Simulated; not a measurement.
Program: an electronic-structure code.

Input file:

```yaml
crystal:
  periodic: [false, false, false]
  atoms:
    - { symbol: B, position_ang: [0.22254, -0.527702, 0.045335] }
    - { symbol: O, position_ang: [0.088663, -1.256274, 1.172991] }
    - { symbol: H, position_ang: [-0.729193, -1.055879, 1.643845] }
    - { symbol: C, position_ang: [1.464362, -0.652783, -0.893053] }
    - { symbol: H, position_ang: [1.144886, -0.940829, -1.908256] }
    - { symbol: H, position_ang: [1.961041, 0.32652, -0.992718] }
    - { symbol: H, position_ang: [2.19606, -1.38688, -0.530082] }
    - { symbol: F, position_ang: [-0.763764, 0.336213, -0.263574] }
    - { symbol: Si, position_ang: [-0.125723, 3.180082, 1.229332] }
    - { symbol: H, position_ang: [0.186032, 4.43406, 1.978944] }
    - { symbol: H, position_ang: [0.660702, 3.158512, -0.038256] }
    - { symbol: H, position_ang: [-1.585373, 3.132128, 0.928624] }
    - { symbol: H, position_ang: [0.254063, 2.007433, 2.07377] }
basis:
  gaussian: { orbitals: def2-SVP }
hamiltonian:
  xc: pbe0
neb:
  order_check: false
  images: 9
  f_tol: 0.03
  max_iterations: 8
  final_atoms:
    - { symbol: B, position: [0.08116139, 0.50165963, -0.07517722] }
    - { symbol: O, position: [-0.10032977, -0.3540787, 1.5172456] }
    - { symbol: H, position: [-1.05150955, -0.3374099, 1.70097973] }
    - { symbol: C, position: [1.44136505, -0.07867518, -0.63984809] }
    - { symbol: H, position: [1.38785466, -1.1712826, -0.77863222] }
    - { symbol: H, position: [1.64247117, 0.36841678, -1.62794324] }
    - { symbol: H, position: [2.31400546, 0.14978471, -0.00707008] }
    - { symbol: F, position: [-1.07561458, 0.03388103, -0.65050112] }
    - { symbol: Si, position: [0.00865296, 2.47174558, 0.53372353] }
    - { symbol: H, position: [0.98835653, 2.70476069, 1.659527] }
    - { symbol: H, position: [0.33973848, 3.47667812, -0.527691] }
    - { symbol: H, position: [-1.32965537, 2.85731752, 1.10532461] }
    - { symbol: H, position: [0.32779958, 0.13180332, 2.23696451] }
  initial_path: idpp
```

Launched with:

```bash
$ dft run input.yaml --threads 4 --pin off --max-ram 5120MiB --backend cpu --events-out ev --progress --plain --runs-dir out
```

Does this input run?

The program refused the input.

```
Error: 13 input errors — fix all and re-run
  1. invalid value for `neb.final_atoms`: atom 0 takes position alone, and under basis.gaussian position_ang alone
  2. invalid value for `neb.final_atoms`: atom 1 takes position alone, and under basis.gaussian position_ang alone
  3. invalid value for `neb.final_atoms`: atom 2 takes position alone, and under basis.gaussian position_ang alone
  4. invalid value for `neb.final_atoms`: atom 3 takes position alone, and under basis.gaussian position_ang alone
  5. invalid value for `neb.final_atoms`: atom 4 takes position alone, and under basis.gaussian position_ang alone
  6. invalid value for `neb.final_atoms`: atom 5 takes position alone, and under basis.gaussian position_ang alone
  7. invalid value for `neb.final_atoms`: atom 6 takes position alone, and under basis.gaussian position_ang alone
  8. invalid value for `neb.final_atoms`: atom 7 takes position alone, and under basis.gaussian position_ang alone
  9. invalid value for `neb.final_atoms`: atom 8 takes position alone, and under basis.gaussian position_ang alone
 10. invalid value for `neb.final_atoms`: atom 9 takes position alone, and under basis.gaussian position_ang alone
 11. invalid value for `neb.final_atoms`: atom 10 takes position alone, and under basis.gaussian position_ang alone
 12. invalid value for `neb.final_atoms`: atom 11 takes position alone, and under basis.gaussian position_ang alone
 13. invalid value for `neb.final_atoms`: atom 12 takes position alone, and under basis.gaussian position_ang alone
```

Cost: the PBE0/def2-SVP path search behind this (13 atoms in its input) lasted 0.03 s of wall time on 4 threads of Intel Xeon Platinum 8375C (Ice Lake). The host was shared, and the program was a development build.
